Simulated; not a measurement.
Polarisability of neutral curium, [Rn] 5f7 6d1 7s2, at imaginary frequency. Calculated with a radial shooting solver on a logarithmic mesh with Libxc functionals: scalar-relativistic Kohn-Sham, LDA (Slater exchange, VWN5 correlation), spin-unpolarised, spherical densities, finite nucleus; Fermi nuclear charge, rms radius 5.8153 fm. Response by self-consistent Sternheimer equations with the Hartree and adiabatic LDA kernel, the relativistic mass of each level held fixed and spin-orbit coupling left out.

| w (hartree) | alpha1(iw) (bohr^3) |
|---|---|
| 0.00266 | 134.8 |
| 0.0143 | 131.0 |
| 0.0360 | 117.8 |
| 0.0697 | 98.63 |
| 0.118 | 75.86 |
| 0.186 | 52.88 |
| 0.280 | 34.43 |
| 0.413 | 21.85 |
| 0.605 | 13.88 |
| 0.892 | 8.807 |
| 1.35 | 5.401 |
| 2.12 | 3.042 |
| 3.59 | 1.474 |
| 6.94 | 0.5453 |
| 17.5 | 0.1199 |

Static values: alpha1 = 134.9 bohr^3 (20.00 angstrom^3; uncoupled 266.8). C6 = 1951, triple-dipole C9 = 173100 atomic units. One-pole (London) frequency 4 C6 / (3 alpha1^2) = 0.143 hartree, against 0.080 for minus the highest occupied eigenvalue. Recommended static value: 144 bohr^3 (Schwerdtfeger and Nagle, 2023 table).

Beside tabulated values, note that spin-unpolarised runs miss the spin-polarisation part of the exchange energy of open shells.

The run behind this took 1.9 s of wall time on one thread (processor not recorded).
